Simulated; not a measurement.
The chromium ion Cr3+, 21 electrons, occupied as [Ar] 3d2 4d1 (not the ground configuration). Calculated with a radial shooting solver on a logarithmic mesh with Libxc functionals: Dirac Kohn-Sham, BLYP, spin-unpolarised, spherical densities, point nucleus; open shells fill j = l - 1/2 first.

Normalised radial functions P(r) = r R(r) (large component), r in bohr:

```
   r/bohr * 2p3/2, o 3s1/2 (the largest magnitude, 1.9, reaches the edge; | marks zero, & curves that meet)
 0.002097                             *o
 0.002403                             *o
 0.002753                             *o
 0.003154                             *o
 0.003613                             *o
  0.00414                             *o
 0.004743                             * o
 0.005434                             * o
 0.006225                             * o
 0.007132                             * o
 0.008171                             *  o
 0.009362                             *  o
  0.01073                             |* o
  0.01229                             |*  o
  0.01408                             |*  o
  0.01613                             |*  o
  0.01833                             | * o
    0.021                             | *  o
  0.02406                             |  * o
  0.02757                             |  * o
  0.03158                             |   *o
  0.03618                             |    &
  0.04146                             |    o*
   0.0475                             |   o   *
  0.05441                             |   o    *
  0.06234                             |  o       *
  0.07142                             | o          *
  0.08183                             o               *
  0.09375                            o|                 *
   0.1074                          o  |                   *
   0.1231                        o    |                      *
    0.141                      o      |                        *
   0.1615                     o       |                         *
   0.1851                    o        |                          *
    0.212                    o        |                          *
   0.2429                     o       |                         *
   0.2783                       o     |                       *
   0.3188                          o  |                     *
   0.3653                             o                 *
   0.4185                             |    o         *
   0.4794                             |        o *
   0.5493                             |       *    o
   0.6293                             |    *         o
    0.721                             |  *             o
    0.826                             | *              o
   0.9464                             |*             o
    1.084                             *            o
    1.242                             *         o
    1.412                             *      o
    1.617                             *    o
    1.853                             *  o
    2.123                             * o
    2.432                             *o
    2.787                             &
    3.193                             &
    3.658                             &
    4.191                             &
    4.801                             &
    5.501                             &
    6.302                             &
     7.22                             &
    8.272                             &
    9.477                             &
    10.86                             &
```

2p3/2: eigenvalue -611.16 eV, 0 radial nodes, <r> = 0.261 bohr, 90 % of the charge inside 0.428 bohr. 3s1/2: eigenvalue -123.23 eV, 2 radial nodes at r = 0.0831, 0.360 bohr, <r> = 0.877 bohr, 90 % of the charge inside 1.31 bohr.

The calculation behind this needed 0.15 s of wall time on one thread (processor not recorded).
